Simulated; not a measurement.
The rutherfordium ion Rf2+, 102 electrons, occupied as [Rn] 5f14 7s2.

Calculated with a radial shooting solver on a logarithmic mesh with Libxc functionals: scalar-relativistic Kohn-Sham, Slater X-alpha with alpha = 0.704, spin-polarised, spherical densities, point nucleus.

Energy parts (eV):
part                   energy
total             -1048351.33
kinetic            1322545.50
electron-nucleus  -2735015.24
Hartree             380319.25
exchange            -16200.85

Orbitals (lengths in bohr, moments of r in powers of bohr; r(90%) holds 90 % of the orbital's charge):
orbital  occ.  eigenvalue (eV)      <r>      <r^2>  r(90%)
1s          2        -158291.4  0.01119  0.0001798  0.0211
2s          2        -31130.97  0.04697   0.002644  0.0739
2p          6        -24442.87  0.04576   0.002576  0.0751
3s          2        -8171.272   0.1219    0.01705   0.180
3p          6        -6367.087   0.1295    0.01949   0.194
3d         10        -5114.268   0.1187    0.01644   0.183
4s          2        -2240.391   0.2609    0.07684   0.373
4p          6        -1655.368   0.2876    0.09387   0.414
4d         10        -1178.007   0.2968     0.1012   0.437
4f         14        -707.5838   0.2848    0.09391   0.435
5s          2        -545.4273   0.5234     0.3064   0.737
5p          6        -355.0558   0.5991     0.4030   0.850
5d         10        -187.9736   0.6874     0.5365   0.996
6s          2         -96.1867    1.134      1.436    1.61
6p          6         -51.4022    1.440      2.331    2.08
5f         14         -35.8516   0.9341      1.047    1.46
7s          2         -19.9030    2.817      8.839    4.02

The highest occupied level is 7s at -19.903 eV. For comparison, the ionisation energy in NIST's Atomic Spectra Database is 23.84 eV (theoretical). In exact Kohn-Sham theory the highest level is minus the ionisation energy, but local and semilocal functionals leave it too shallow, through self-interaction and a potential that decays too fast; potentials with the right tail come closer. The density falls to 0.001 e/bohr^3 at r = 4.24 bohr.

Beside tabulated values, note that scalar-relativistic runs lack spin-orbit coupling.

The run behind this took 0.5 s of wall time on one thread (processor not recorded).
